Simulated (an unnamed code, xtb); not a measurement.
One start relaxed at several levels (xtb for GFN2-xTB, else the unnamed code in def2-TZVP with def2 ECPs; the unnamed code runs unrestricted): W(O)2F (intended: SMILES [O]=[W](=[O])[F]), all coordinates scaled by 1.25.

```xyz
4

W     -0.1357     0.1796     0.0801
O      0.1292     0.9495    -1.8740
O      1.4750     0.5009     1.4140
F     -1.4684    -1.6299     0.3799
```
Charge 0, spin multiplicity 2.

Bonds are judged by distance (1.2 times the sum of covalent radii, 1.32 for bridging hydrogen, 1.5 where pieces are held stiffly; atoms across a flat four-ring of two O, N, S or halogen bridges, and doubly bridged s-block atoms, are not joined).

The multiplicity alone is fixed; the levels may sit in different spatial states.

| level | first stationary point | lowering from it (kcal/mol) | final structure | point group | F–W bonds (Å) | O–W bonds (Å) | lowest mode (cm⁻¹) | rough cost (core-s, shared machine) |
|---|---|---|---|---|---|---|---|---|
| GFN2-xTB | minimum | 0.0 | same bonds | Cs | 1.813 | 1.693 | 109 | - |
| PBE | minimum | 0.0 | same bonds | Cs | 1.881 | 1.718 | 136 | 100 |
| B3LYP (VWN5) | minimum | 0.0 | same bonds | Cs | 1.880 | 1.711 | 113 | 200 |

Spin–orbit coupling is left out, which matters for heavy atoms. The multiplicity was held at 2; other spin states were not compared, and one may lie lower.
GFN2-xTB: This xTB method has no spin polarisation; the multiplicity only sets the occupations.
PBE, B3LYP (VWN5): At the end point <S²> = 0.76.
